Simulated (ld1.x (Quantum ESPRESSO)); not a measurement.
## Configuration tests for palladium (ultrasoft)

| Quantity | Value |
| --- | --- |
| Element | palladium |
| Generator | ld1.x (Quantum ESPRESSO) 7.5 |
| Type | ultrasoft |
| Functional | PBE |
| Relativity | scalar-relativistic |
| Frozen core | [Ar] 3d10 4s2 |
| Valence charge | 16 |
| Reference configuration | 4p6 4d9 5s0 5p0 (charge +1) |
| Partial waves | 5s (bound, empty): rcut 2.30, rcutus 2.50 bohr; 5s channel at -0.5 Ry: rcut 2.30, rcutus 2.50 bohr; 4p (bound): rcut 1.40, rcutus 1.90 bohr; 5p (bound, empty): rcut 1.40, rcutus 1.90 bohr; 4d (bound): rcut 1.35, rcutus 1.55 bohr; 4d channel at -0.55 Ry: rcut 1.35, rcutus 1.55 bohr |
| Local potential | all-electron potential smoothed inside 1.80 bohr (lloc = -1) |
| Core correction | Bessel-smoothed model core inside 1.20 bohr |
| Augmentation charge | built from norm-conserving waves at rcut, not smoothed further |

Energies are relative to the spin-unpolarised reference configuration 4p6 4d9 5s0 5p0; without spin polarisation the order of configurations can differ from experiment. Not all tests gave a result: test run stopped at test 4 of 7 (negative rho).

```json
{"valence configuration": "4p6 4d10 5s0 5p0", "charge": "0", "ΔE all-electron (eV)": "-9.115", "error AE − PS (meV)": "-4.8"}
{"valence configuration": "4p6 4d8 5s0 5p0", "charge": "+2", "ΔE all-electron (eV)": "20.818", "error AE − PS (meV)": "-24"}
{"valence configuration": "4p6 4d7 5s0 5p0", "charge": "+3", "ΔE all-electron (eV)": "55.178", "error AE − PS (meV)": "-154"}
```

Levels in the configuration 4p6 4d7 5s0 5p0:

```tsv
level	all-electron (eV)	pseudo (eV)
4p	-91.441	-91.774
4d	-41.639	-41.852
```

A Bessel basis up to 400 Ry misses an occupied level by 0.36 Ry, so cutoffs and ghosts were not judged.

The calculation behind this needed 1.1 s on one thread (processor not recorded).
